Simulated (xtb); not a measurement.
C$_{2}$H$_{6}$OZn, charge +2, singlet, at a GFN2-xTB geometry of the parent state (such geometries of metal compounds can be far from the true shape) (a state made from the parent by changing its charge).

xtb was given this input:
```
$ xtb mol.xyz --gfn 0 --chrg 2 --uhf 0 --json

# file mol.xyz
10

Zn     0.51336456     0.04268395     0.35947764
C     -0.18985124    -1.05497978    -1.17737509
C     -1.57289452    -0.53229609    -1.54371968
H     -0.25714403    -2.10520493    -0.90394124
H      0.46664509    -0.98835194    -2.04136197
H     -1.53274000     0.50864029    -1.85911762
H     -2.26093044    -0.60806788    -0.70373102
H     -1.98257239    -1.11857733    -2.36859514
O      0.03734617     1.34267470     1.41084832
H      0.44351018     1.81330083     2.13219997
```

Task: What does this run give for the HOMO-LUMO gap, partial charges in atom order, total energy?

Result: 
The HOMO-LUMO gap is 0.50 eV and the partial charges in atom order is Zn1 -0.10, C2 0.19, C3 -0.53, H4 0.30, H5 0.30, H6 0.42, H7 0.42, H8 0.41, O9 0.10, H10 0.49. The total energy comes out as -7.8052 Eh. GFN0-xTB takes its charges from a classical electronegativity-equilibration model, not from the orbitals; the slightly negative Zn and positive O in this dication are artefacts of that model, not real charge distribution.
